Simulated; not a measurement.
Start from `COB1C=C1F` and change one atom or group to get `FC1=CB1`.

PBE0-D4/def2-TZVP geometries, multiplicity 1. Each molecule was computed in one conformer, which needn't be the lowest.

```tsv
property	`COB1C=C1F`
HOMO–LUMO gap (PBE0/def2-TZVPP) / eV	8.23
size of the dipole moment (ωB97M-V/def2-TZVPP) / D	0.95
HOMO energy (ωB97M-V/def2-TZVPP) / eV	-10.32
HOMO–LUMO gap (ωB97M-V/def2-TZVPP) / eV	12.39
HOMO–LUMO gap (B3LYP/def2-TZVPP) / eV	7.77
HOMO energy (PBE0/def2-TZVPP) / eV	-8.04
```

Give the same properties after the change, and the shifts. (Best estimate.)

The calculation gave: 
```csv
property,`FC1=CB1`,shift
HOMO–LUMO gap (PBE0/def2-TZVPP) / eV,8.37,0.14
size of the dipole moment (ωB97M-V/def2-TZVPP) / D,1.10,0.15
HOMO energy (ωB97M-V/def2-TZVPP) / eV,-10.93,-0.61
HOMO–LUMO gap (ωB97M-V/def2-TZVPP) / eV,12.68,0.29
HOMO–LUMO gap (B3LYP/def2-TZVPP) / eV,7.91,0.14
HOMO energy (PBE0/def2-TZVPP) / eV,-8.62,-0.58
```

With PBE0 the HOMO falls by 0.58 eV and the LUMO falls by 0.44 eV, so the gap widens by about 0.14 eV. PBE moves the HOMO by -0.56 eV and ωB97M-V by -0.61 eV. Dipoles are sizes alone; their direction can turn.

B3LYP here is the variant with VWN-RPA as its local correlation; programs differ in this.

Positive LUMOs are unbound, so they and the gaps depend on the basis.

Wall-clock times of runs on species here (6 to 10 atoms): B97M-V/def2-TZVPP single point, 1.6 s on 2 threads; PBE0-D4/def2-TZVP relaxation (2 runs), 4.6 to 41 s each on 2 to 4 threads. They ran on AMD EPYC 9R45 or Arm Neoverse V1. The hosts were shared, so the times are rough. The program was a development build.
